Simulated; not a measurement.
Values are calculated unless marked as measured or tabulated.
Neutral hassium, configuration [Rn] 5f14 6d6 7s2. Level of theory: scalar-relativistic Kohn-Sham, PBE, spin-polarised, spherical densities, finite nucleus; open shells are filled with parallel spins first (spin-orbit coupling, left out, can overturn this in heavy ions); Fermi nuclear charge, rms radius 5.97 fm (estimated from 0.836 A^(1/3) + 0.57 fm) (a radial shooting solver on a logarithmic mesh with Libxc functionals).

Local quantities along the radius. ELF = 1/(1 + alpha^2) is the electron localisation function; alpha = (tau - tau_W)/tau_unif compares the Pauli kinetic energy density with that of the uniform gas (summed over spins); s = |grad rho|/(2 (3 pi^2)^(1/3) rho^(4/3)) is the reduced gradient; r v_xc is r times the local exchange-correlation potential of spin up (hartree bohr); -r V(r) is the screened charge that the Kohn-Sham potential of spin up presents (atomic units). tau is taken from the large components.

r (bohr),ELF,alpha,s,r v_xc,-r V(r)
0.0005464,1.000,0.01239,1.272,-0.1629,107.6
0.0006361,1.000,0.01354,1.180,-0.1721,107.5
0.0007464,1.000,0.01497,1.092,-0.1829,107.4
0.0008759,1.000,0.01671,1.016,-0.1951,107.3
0.00102,1.000,0.01872,0.9518,-0.2084,107.2
0.001197,1.000,0.02134,0.8940,-0.2241,107.0
0.001404,0.999,0.02463,0.8452,-0.2417,106.8
0.001635,0.999,0.02860,0.8067,-0.2601,106.6
0.001918,0.999,0.03403,0.7743,-0.2813,106.4
0.002251,0.998,0.04126,0.7498,-0.3041,106.1
0.002621,0.997,0.05054,0.7337,-0.3270,105.8
0.003076,0.996,0.06408,0.7242,-0.3520,105.4
0.003609,0.993,0.08348,0.7223,-0.3774,105.0
0.004202,0.988,0.1104,0.7272,-0.4012,104.5
0.004931,0.977,0.1528,0.7388,-0.4252,103.9
0.005787,0.954,0.2187,0.7556,-0.4472,103.2
0.006736,0.909,0.3162,0.7728,-0.4655,102.5
0.007905,0.816,0.4751,0.7850,-0.4817,101.7
0.009277,0.664,0.7117,0.7777,-0.4948,100.7
0.0108,0.499,1.002,0.7351,-0.5052,99.63
0.01267,0.373,1.295,0.6384,-0.5161,98.38
0.01487,0.334,1.411,0.5009,-0.5362,96.96
0.01731,0.380,1.278,0.3765,-0.5787,95.47
0.02032,0.500,0.9996,0.2988,-0.6499,93.72
0.02384,0.639,0.7512,0.2867,-0.7309,91.77
0.02776,0.728,0.6116,0.3199,-0.8005,89.69
0.03257,0.752,0.5740,0.3802,-0.8553,87.28
0.03823,0.696,0.6602,0.4450,-0.8848,84.60
0.0445,0.560,0.8866,0.4791,-0.8900,81.82
0.05222,0.398,1.231,0.4353,-0.8853,78.62
0.06129,0.351,1.359,0.3045,-0.9124,75.17
0.07135,0.450,1.105,0.2052,-1.012,71.68
0.08372,0.616,0.7897,0.2088,-1.144,67.78
0.09825,0.696,0.6605,0.2897,-1.232,63.62
0.1144,0.643,0.7454,0.3841,-1.247,59.48
0.1342,0.454,1.097,0.4216,-1.202,54.93
0.1575,0.332,1.417,0.3010,-1.177,50.27
0.1834,0.435,1.141,0.1692,-1.299,45.84
0.2152,0.635,0.7577,0.1919,-1.465,41.19
0.2525,0.707,0.6445,0.3174,-1.535,36.61
0.294,0.618,0.7868,0.4610,-1.470,32.41
0.345,0.381,1.275,0.5226,-1.317,28.18
0.4049,0.298,1.534,0.3403,-1.243,24.18
0.4713,0.481,1.040,0.2070,-1.386,20.68
0.5531,0.638,0.7531,0.2633,-1.503,17.17
0.6491,0.619,0.7840,0.3730,-1.510,13.93
0.7556,0.529,0.9442,0.4533,-1.442,11.24
0.8867,0.460,1.083,0.4896,-1.363,8.850
1.041,0.468,1.066,0.5089,-1.320,6.915
1.211,0.505,0.9909,0.5544,-1.295,5.436
1.422,0.507,0.9862,0.6289,-1.254,4.186
1.668,0.467,1.068,0.6977,-1.198,3.202
1.942,0.434,1.141,0.7452,-1.141,2.478
2.279,0.435,1.140,0.8110,-1.079,1.899
2.675,0.448,1.110,0.9501,-1.001,1.463
3.114,0.428,1.155,1.192,-0.8980,1.142
3.654,0.348,1.370,1.610,-0.7576,0.8683
4.288,0.219,1.890,2.281,-0.6212,0.6649
4.992,0.102,2.961,3.325,-0.5320,0.5475
5.858,0.031,5.577,5.274,-0.4462,0.4506
6.874,0.006,12.63,9.033,-0.3289,0.3299
8.003,0.001,33.19,16.22,-0.2125,0.2127
9.391,0.000,113.3,32.59,-0.1173,0.1173

On this mesh the ELF has minima near r = 0.015, 0.061, 0.16, 0.40 bohr, which separate the shells, and maxima near 0.033 (0.75), 0.098 (0.70), 0.25 (0.71), 0.55 (0.64), 1.4 (0.51), 2.7 (0.45).

Run time: the calculation behind this took 0.4 s on one thread (processor not recorded).
